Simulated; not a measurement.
Values are calculated unless marked as measured or tabulated.
W69+, 5 electrons, occupied as [He] 2s2 3s1 (not the ground configuration).

Level of theory: Dirac Kohn-Sham, RPBE, spin-unpolarised, spherical densities, finite nucleus; Fermi nuclear charge, rms radius 5.3658 fm (a radial shooting solver on a logarithmic mesh with Libxc functionals).

Energy parts (hartree):
total: -7632.5092
kinetic: 9109.0464
electron-nucleus: -16899.1510
Hartree: 231.4345
exchange-correlation: -73.8391

Orbitals (lengths in bohr, moments of r in powers of bohr):
orbital  occ.  eigenvalue (hartree)       <r^4>      <r>      <r^2>
1s1/2       2             -2858.933   5.697e-07  0.01828  0.0004591
2s1/2       2             -701.6203  0.00007133  0.07370   0.006458
3s1/2       1             -299.1370    0.001717   0.1730    0.03427

The highest occupied level is 3s1/2 at -8139.9 eV. The density falls to 0.001 e/bohr^3 at r = 0.48 bohr. Summed over all electrons, <r^2> = 0.04811 bohr^2, which gives a Langevin (diamagnetic) susceptibility term of -0.0381 x 10^-6 cm^3/mol.

Run time: the calculation behind this needed 0.03 s on one thread (processor not recorded).
